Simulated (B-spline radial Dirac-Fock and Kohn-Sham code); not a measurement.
**Elastic scattering of 267 eV electrons by the Mt atom**

These are calculated numbers from a B-spline atomic structure program; the model is relativistic (Dirac) partial waves in the static field of the Dirac-Fock atom with Furness-McCarthy exchange, without polarisation or absorption potentials. Below a few hundred eV the neglected polarisation potential matters, most of all at small angles.

```
θ (°)  dσ/dΩ (Å²/sr)  Sherman function
    0           28.1             0.000
   10           10.6             0.004
   20          0.448            -0.074
   30          0.346            -0.054
   40          0.340             0.089
   50         0.0381             0.611
   60         0.0483            -0.489
   70          0.109            -0.462
   80         0.0886            -0.379
   90          0.110             0.038
  100          0.112             0.236
  110         0.0308             0.587
  120         0.0272            -0.277
  130          0.139            -0.178
  140          0.141            -0.154
  150         0.0186            -0.343
  160          0.120             0.045
  170          0.528             0.012
  180          0.776             0.000
```

Q: What integrated cross sections go with this distribution?

A: The total elastic cross section is 4.10 Å², the first transport cross section 1.35 Å² and the second, weighted with (3/2) sin²θ, 1.31 Å². The mean deflection is ⟨1 − cos θ⟩ = 0.330, and 15 % of the collisions scatter beyond 90°.

On this grid of angles the cross section has minima near 50°, 80°, 120°, 150°, from interference among the few low partial waves with large phase shifts.

Phase shifts modulo π (rad) for κ = −1 to −5: -0.461, -0.030, 0.484, 0.608, 0.147.
